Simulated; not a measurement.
Question: Species: Am LVII. Configuration: [Kr] 4d3. Method: Dirac Kohn-Sham, exchange-only PBE, spin-unpolarised, spherical densities, finite nucleus; open shells fill j = l - 1/2 first; Fermi nuclear charge, rms radius 5.9048 fm; computed with a radial shooting solver on a logarithmic mesh with Libxc functionals. Some entries of the table are withheld. Estimate them.

| orbital | occ. | eigenvalue (eV) | <r^2> (bohr^2) | <1/r> (bohr^-1) |
|---|---|---|---|---|
| 1s1/2 | 2 | -128171.3 | 0.0002392 | 129.8 |
| 2s1/2 | 2 | -26734.37 | 0.003497 | 33.09 |
| 2p1/2 | 2 | (1) | 0.002388 | 33.09 |
| 2p3/2 | 4 | (2) | 0.003544 | 23.67 |
| 3s1/2 | 2 | -9012.267 | 0.02215 | 12.16 |
| 3p1/2 | 2 | -8658.330 | (3) | 12.07 |
| 3p3/2 | 4 | -7582.803 | (4) | 9.583 |
| 3d3/2 | 4 | -7033.862 | 0.01888 | 9.460 |
| 3d5/2 | 6 | -6817.494 | 0.02036 | 8.977 |
| 4s1/2 | 2 | -4201.737 | 0.08835 | 5.734 |
| 4p1/2 | 2 | -4042.605 | 0.08583 | 5.655 |
| 4p3/2 | 4 | -3686.251 | 0.1031 | 4.794 |
| 4d3/2 | 3 | -3443.987 | 0.09514 | 4.673 |
| 4d5/2 | 0 | -3371.927 | 0.09975 | 4.503 |

Answer: 
(1) 2p1/2 eigenvalue (eV): -25948.44
(2) 2p3/2 eigenvalue (eV): -21449.39
(3) 3p1/2 <r^2> (bohr^2): 0.01976
(4) 3p3/2 <r^2> (bohr^2): 0.02542

The run behind this took 0.1 s of wall time on one thread (processor not recorded).
